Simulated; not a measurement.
Results of a calculation; reference values are marked as such.
Ac II, 88 electrons, occupied as [Hg] 6p5.75 7s2 7p0.25 (fractional occupations, a model configuration). Code: a radial shooting solver on a logarithmic mesh with Libxc functionals. Model: scalar-relativistic Kohn-Sham, BP86, spin-polarised, spherical densities, finite nucleus; open shells are filled with parallel spins first (spin-orbit coupling, left out, can overturn this in heavy ions); Fermi nuclear charge, rms radius 5.6697 fm.

Unscreened Slater integrals over Kohn-Sham orbitals (hartree). They are taken over the spin-up orbitals.

| integral | value |
|---|---|
| F0(7p,7p) | 0.18215 |
| F2(7p,7p) | 0.10129 |
| F0(7p,7s) | 0.20111 |
| G1(7p,7s) | 0.11621 |
| F0(7p,6p) | 0.22687 |
| F2(7p,6p) | 0.058867 |
| G0(7p,6p) | 0.010526 |
| G2(7p,6p) | 0.014749 |
| F0(7p,6s) | 0.23128 |
| G1(7p,6s) | 0.019047 |
| F0(7s,7s) | 0.23261 |
| F0(7s,6p) | 0.28156 |
| G1(7s,6p) | 0.029500 |
| F0(7s,6s) | 0.28866 |
| G0(7s,6s) | 0.013011 |
| F0(6p,6p) | 0.46278 |
| F2(6p,6p) | 0.25339 |
| F0(6p,6s) | 0.50412 |
| G1(6p,6s) | 0.31642 |
| F0(6s,6s) | 0.56483 |

Derived for the open shells (J is the average intra-shell exchange parameter used in DFT+U). 6p: J = F2/5 = 0.05068 hartree. 7p: J = F2/5 = 0.02026 hartree.

Timing: the calculation behind this took 0.44 s on one thread of Arm Neoverse N1. The host was shared with other jobs, which can slow a run.
